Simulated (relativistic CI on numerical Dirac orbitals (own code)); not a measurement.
Calculated at this level of theory: Dirac-Coulomb-Breit CI, separate exchange-only KLI orbitals for each configuration, model QED, unscaled Slater integrals (own radial code, finite nucleus).

CI space (outside the closed core 1s2): 2s²2p⁴, 2s2p⁵, 2p⁶, 2s²2p³3s, 2s²2p³3p, 2s²2p³3d, 2p⁵3s, 2p⁵3p, 2s2p⁴3s, 2p⁵3d, 2s2p⁴3p, 2s²2p³4s, 2s²2p³4p, 2s2p⁴3d, 2s²2p³4d, 2s²2p²3s², 2s²2p³4f, 2s²2p²3s3p, 2s²2p³5s, 2s²2p²3s3d, 2s²2p³5p, 2s²2p²3p², 2s²2p³5d, 2s²2p³5f, 2s²2p³5g, 2s²2p²3p3d, 2s²2p²3d², 2s2p³3s², 2s2p⁴4s, 2s2p⁴4p, 2s2p³3s3p, 2s2p⁴4d, 2s2p⁴4f, 2s2p³3s3d, 2s2p³3p², 2s2p³3p3d. Levels of other configurations are missing.

At this charge energies of transitions that change n are usually good to better than 1 %, and those within a shell (Δn = 0) to a few per cent.

Outline of the computed level scheme of Bh C. Lowest level of each configuration: 2s²2p⁴ ³P2 at 0.0 eV; 2s2p⁵ ³P°2 at 9351.2 eV; 2s²2p³3s ³P°2 at 17418.8 eV; 2s²2p³3p ³D2 at 17640.6 eV; 2p⁶ ¹S0 at 18924.3 eV; 2s²2p³3d ³D°2 at 20321.0 eV; 2s²2p³4s ³P°2 at 26157.3 eV; 2s²2p³4p ³D2 at 26245.8 eV; 2s2p⁴3s ⁵P3 at 26665.5 eV.

Some strong electric-dipole decays among the lowest 45 levels: 2s²2p³3d ³D°3 → 2s²2p⁴ ³P2 (1.1e+16 s⁻¹); 2s²2p³3d ¹P°1 → 2s²2p⁴ ¹S0 (6.7e+15 s⁻¹); 2s²2p³3d ³D°2 → 2s²2p⁴ ³P2 (4.8e+15 s⁻¹); 2p⁶ ¹S0 → 2s2p⁵ ¹P°1 (2.1e+15 s⁻¹); 2s2p⁴3s ³P2 → 2s2p⁵ ³P°2 (1.5e+15 s⁻¹); 2s²2p³3s ¹D°2 → 2s²2p⁴ ¹D2 (1.5e+15 s⁻¹); 2s²2p³3s ³S°1 → 2s²2p⁴ ³P1 (1.4e+15 s⁻¹); 2s²2p³3s ¹P°1 → 2s²2p⁴ ³P2 (1.4e+15 s⁻¹).

LS names give the leading component of a level, which can be under half, so a name can repeat, a term be missing and a line seem to break the LS rules.

The calculation behind this took 4.2 s of wall time on one thread (processor not recorded).
